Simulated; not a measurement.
Problem. The mean radii <r> (bohr) of the occupied orbitals of an atom or ion are listed with their occupations. Calculated with a radial shooting solver on a logarithmic mesh with Libxc functionals: non-relativistic Kohn-Sham, LB94 model potential, spin-polarised, spherical densities, point nucleus.

orbital  occ.      <r>
1s          2  0.01779
2s          2  0.07446
2p          6  0.06281
3s          2   0.1829
3p          6   0.1734
3d         10   0.1502

Name the element and its charge. Open shells, if any, are filled with parallel spins first.

Solution. Z = 85, astatine, charge +57: At57+ in [Ar] 3d10. The 1s radius gives Z: for a bare nucleus <r> = 1.5/Z, 0.01765 bohr for Z = 85, and screening makes it slightly larger (0.01779 here). The occupations add up to 28, and the charge is Z minus that.

Timing: the calculation behind this needed 0.2 s of wall time on one thread (processor not recorded).
